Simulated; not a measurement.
Reactions of `F[CH](F)[SnH2][SH]`.

Program: an electronic-structure code. Geometries: PBE0-D4/def2-TZVP. ΔE: electronic, gas phase. CCSD(T)/CBS adds triple-zeta CCSD(T) − MP2 to the extrapolated MP2 energy (def2 sets, frozen cores). This one scheme is used for every species. Functionals use def2-TZVPP. def2 core potentials past Kr. For Sn outer-core shells are correlated without core-valence functions, which leaves a few kJ/mol of doubt a bond. Each species was taken in one conformer, which may not be the lowest. Close contacts that the SMILES don't draw, and that count in the energies: O···B 1.68 Å in `BCO`.

| reaction | CCSD(T)/CBS(def2) (kJ/mol) |
| --- | --- |
| `F[CH](F)[SnH2][SH]` + `C#CC` → `CC#CC(F)F` + `[SH][SnH3]` | -14 |
| `F[CH](F)[SnH2][SH]` → `F[C]F` + `[SH][SnH3]` | 228 |
| `F[CH](F)[SnH2][SH]` + `BCO` → `O[CH2][SnH2][SH]` + `BC(F)F` | ? |
| `F[CH](F)[SnH2][SH]` + `SC1CO1` → `[SH][SnH2][SH]` + `FC(F)C1CO1` | -143 |
| `F[CH](F)[SnH2][SH]` → `[CH3][Sn]([F])([F])[SH]` | ? |
| `F[CH](F)[SnH2][SH]` + CH₃OH → `C[O][SnH2][SH]` + `FCF` | -68 |
| `F[CH](F)[SnH2][SH]` + `FC[SiH3]` → `[SiH3][SnH2][SH]` + `FCC(F)F` | -82 |
| `F[CH](F)[SnH2][SH]` + H₂ → `F[CH2][SnH2][SH]` + H–F | ? |
| `F[CH](F)[SnH2][SH]` + `OC(F)(F)F` → `[OH][SnH2][SH]` + `FC(F)C(F)(F)F` | -63 |
| `F[CH](F)[SnH2][SH]` + HCl → `[SH][SnH2][Cl]` + `FCF` | -142 |

**Question.** Fill in the missing values. (Best estimate.)

**Answer.** Computed: `F[CH](F)[SnH2][SH]` + `BCO` → `O[CH2][SnH2][SH]` + `BC(F)F`: -1.7 kJ/mol; `F[CH](F)[SnH2][SH]` → `[CH3][Sn]([F])([F])[SH]`: -325.2 kJ/mol; `F[CH](F)[SnH2][SH]` + H₂ → `F[CH2][SnH2][SH]` + H–F: -88.4 kJ/mol.

Largest T1 diagnostic: 0.017, for `F[C]F`.

Wall-clock times of runs on species here (2 to 10 atoms): PBE0-D4/def2-TZVPP single point (26 runs), 0.05 to 6.5 s each; PBE0-D4/def2-TZVP vibrational analysis (23 runs), 0.15 s to 5.8 min each. They ran on 2 to 4 threads of various AMD EPYC and Arm Neoverse processors (where recorded). Some hosts were shared with other jobs. The program was a development build.
